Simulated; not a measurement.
Species: the thorium ion Th4+. Configuration: [Xe] 4f14 5d10 6s1.5 6p6 5f0.5 (fractional occupations, a model configuration). Calculated with a radial shooting solver on a logarithmic mesh with Libxc functionals: Dirac Kohn-Sham, PBEsol, spin-unpolarised, spherical densities, finite nucleus; open shells fill j = l - 1/2 first; Fermi nuclear charge, rms radius 5.7848 fm.

Unscreened Slater integrals over Kohn-Sham orbitals (hartree). Large and small components are both included. Empty in this configuration: 5f7/2.

F0(5f5/2,5f5/2): 0.62512
F2(5f5/2,5f5/2): 0.31256
F4(5f5/2,5f5/2): 0.20327
F0(5f5/2,6p3/2): 0.52985
F2(5f5/2,6p3/2): 0.24826
G2(5f5/2,6p3/2): 0.17531
G4(5f5/2,6p3/2): 0.12913
F0(5f5/2,6p1/2): 0.56832
G2(5f5/2,6p1/2): 0.21833
F0(5f5/2,6s1/2): 0.60262
G3(5f5/2,6s1/2): 0.20733
F0(5f5/2,5f7/2): 0.61937
F2(5f5/2,5f7/2): 0.30965
F4(5f5/2,5f7/2): 0.20132
G2(5f5/2,5f7/2): 0.30939
G4(5f5/2,5f7/2): 0.20119
G6(5f5/2,5f7/2): 0.14721
F0(6p3/2,6p3/2): 0.48203
F2(6p3/2,6p3/2): 0.26609
F0(6p3/2,6p1/2): 0.50577
G2(6p3/2,6p1/2): 0.26582
F0(6p3/2,6s1/2): 0.52514
G1(6p3/2,6s1/2): 0.31876
F0(6p3/2,5f7/2): 0.52682
F2(6p3/2,5f7/2): 0.24926
G2(6p3/2,5f7/2): 0.17942
G4(6p3/2,5f7/2): 0.13164
F0(6p1/2,6p1/2): 0.53555
F0(6p1/2,6s1/2): 0.56040
G1(6p1/2,6s1/2): 0.38612
F0(6p1/2,5f7/2): 0.56448
G4(6p1/2,5f7/2): 0.15906
F0(6s1/2,6s1/2): 0.59048
F0(6s1/2,5f7/2): 0.59794
G3(6s1/2,5f7/2): 0.20868
F0(5f7/2,5f7/2): 0.61380
F2(5f7/2,5f7/2): 0.30695
F4(5f7/2,5f7/2): 0.19956
F6(5f7/2,5f7/2): 0.14601

Timing: the calculation behind this took 0.25 s of wall time on one thread (processor not recorded).
